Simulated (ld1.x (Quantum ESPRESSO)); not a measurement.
Building the PAW potential for Nd (Z = 60) (PBE, scalar-relativistic).

* Element: neodymium (Nd)
* Generator: ld1.x (Quantum ESPRESSO) 7.5
* Type: PAW
* Functional: PBE
* Relativity: scalar-relativistic
* Frozen core: [Kr] 4d10 4f3
* Valence charge: 11
* Reference configuration: 5s2 5p6 5d1.5 6s1.5 6p0
* Partial waves: 5s (bound): rcut 2.40, rcutus 2.75 bohr; 6s (bound): rcut 2.40, rcutus 2.75 bohr; 5p (bound): rcut 2.20, rcutus 2.40 bohr; 6p (bound, empty): rcut 2.20, rcutus 2.40 bohr; 5d (bound): rcut 2.50, rcutus 3.50 bohr; 5d channel at 3.8 Ry: rcut 2.50, rcutus 3.50 bohr; 5f channel at 0.15 Ry: rc 3.25 bohr
* Local potential: the f channel
* Core correction: a·sin(br)/r model core, default radius (ld1.x builds one for every PAW set, though the input has nlcc=.false.)
* Augmentation charge: PSQ, inside the norm-conserving radii

All-electron outer shells of the reference configuration (PBE, scalar-relativistic, ld1.x):

```csv
shell,level (eV),outermost node (bohr),outermost maximum (bohr)
4d,-122.29,0.29,0.62
5s,-42.86,0.72,1.31
5p,-23.90,0.77,1.48
4f,-6.07,–,0.65
6s,-3.59,1.74,3.64
5d,-2.43,0.87,2.10
6p,-1.20,2.08,4.92
```

Task: Does this generation succeed?

Result: No. ld1.x (Quantum ESPRESSO) 7.5 stopped with "new_paw_hamiltonian: negative rho": the spherical valence density built from the smooth waves and the augmentation charge turned negative at some radius.

The calculation behind this lasted 1.4 s of wall time on one thread (processor not recorded).
